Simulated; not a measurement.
Two structures of CH4AlCl5Sn, closed shell, reached by relaxing down either side of one saddle point (PBE0-D4/def2-TZVP). Energies are electronic, without zero-point energy. Computed with an electronic-structure code (basis: def2-TZVPP and def2-QZVPP); correlated methods freeze the cores. Filled d shells of the heavier atoms are correlated. Core potentials replace the inner electrons of the atoms past krypton. The def2 sets are not built for correlating such inner shells, so the correlated values are less sure here. Extrapolation: Hartree–Fock as exp(−7.88 √X), correlation as X^−2.97. First:

| atom | x (Å) | y (Å) | z (Å) |
| --- | --- | --- | --- |
| Al1 | -0.7670 | -1.5473 | 0.5317 |
| C2 | -1.8503 | -0.0335 | 0.0195 |
| Cl3 | -0.4123 | -3.1373 | -0.7831 |
| Cl4 | 0.0189 | -1.7365 | 2.4629 |
| Sn5 | 1.8132 | 1.0047 | -0.3789 |
| H6 | 1.2647 | -0.6057 | -0.2290 |
| Cl7 | 0.9301 | 1.9490 | -2.2752 |
| Cl8 | 1.1601 | 2.2590 | 1.4252 |
| Cl9 | 4.0995 | 1.0586 | -0.5264 |
| H10 | -2.9093 | -0.2855 | 0.1357 |
| H11 | -1.6978 | 0.2359 | -1.0287 |
| H12 | -1.6499 | 0.8385 | 0.6461 |

Second:

```json
{"atom": "Al1", "x (Å)": "0.1524", "y (Å)": "-2.2234", "z (Å)": "1.0213"}
{"atom": "C2", "x (Å)": "-1.1027", "y (Å)": "0.5489", "z (Å)": "-0.3407"}
{"atom": "Cl3", "x (Å)": "0.0454", "y (Å)": "-3.3078", "z (Å)": "-0.7519"}
{"atom": "Cl4", "x (Å)": "-1.3401", "y (Å)": "-2.5046", "z (Å)": "2.4461"}
{"atom": "Sn5", "x (Å)": "0.7475", "y (Å)": "1.5548", "z (Å)": "-0.5936"}
{"atom": "H6", "x (Å)": "1.2880", "y (Å)": "-1.1761", "z (Å)": "1.2635"}
{"atom": "Cl7", "x (Å)": "0.4862", "y (Å)": "3.4506", "z (Å)": "-1.8840"}
{"atom": "Cl8", "x (Å)": "1.6555", "y (Å)": "2.2377", "z (Å)": "1.4128"}
{"atom": "Cl9", "x (Å)": "2.3156", "y (Å)": "0.2407", "z (Å)": "-1.6574"}
{"atom": "H10", "x (Å)": "-1.2613", "y (Å)": "0.3492", "z (Å)": "0.7199"}
{"atom": "H11", "x (Å)": "-1.0897", "y (Å)": "-0.3692", "z (Å)": "-0.9304"}
{"atom": "H12", "x (Å)": "-1.8971", "y (Å)": "1.1994", "z (Å)": "-0.7058"}
```

(1) Which bonds change from the first to the second?

(2) Give the saddle point's structure and its height above each. (An estimate is asked for; the value comes from the calculation.)

The T1 diagnostic stays at or below 0.012.

## Answers

(1) CH₃AlCl₂ ([CH3][Al]([Cl])[Cl]) + SnHCl₃ ([Cl][SnH]([Cl])[Cl]) → CH₃Cl₃Sn ([CH3][Sn]([Cl])([Cl])[Cl]) + AlHCl₂ ([Cl][AlH][Cl]); bonds formed: Al1–H6, C2–Sn5; bonds broken: Al1–C2, Sn5–H6.

(2) By the calculation: 0.725 eV above the first and 0.698 eV above the second (CCSD(T) at an estimated basis limit (MP2 extrapolated from triple and quadruple zeta, plus CCSD(T) − MP2 in triple zeta)).
```
atom    x (Å)    y (Å)    z (Å)
 Al1  -0.2049  -1.4182   0.5672
  C2  -1.2458   0.1570  -0.2490
 Cl3  -0.2341  -2.9939  -0.7993
 Cl4  -0.6353  -1.6266   2.5950
 Sn5   1.1218   0.9036  -0.2624
  H6   1.3983  -0.8016   0.5191
 Cl7   0.3256   2.3572  -1.8876
 Cl8   1.2131   2.0877   1.7008
 Cl9   3.1962   0.5123  -1.2171
 H10  -2.0488  -0.4751   0.1861
 H11  -1.4154   0.1583  -1.3238
 H12  -1.4706   1.1395   0.1708
```

Ligand swaps between two centres remove the fluorinated layer in thermal atomic layer etching, and scramble precursors in the gas phase.

Labels in which every atom is bracketed show which atoms are joined, not bond orders.

For scale, one of the runs: CCSD(T)/def2-TZVPP, 389 basis functions, launched by `dft run in.yaml --threads 4 --pin off --events-out ev --progress --plain --max-ram 66560MiB --backend cuda --devices 0, --max-vram 37GiB`. The run took 29 s on 4 CPU threads of an AMD EPYC 7R13 and a share of one NVIDIA H100 (shared host), with 1.6 GiB of host memory at its peak.
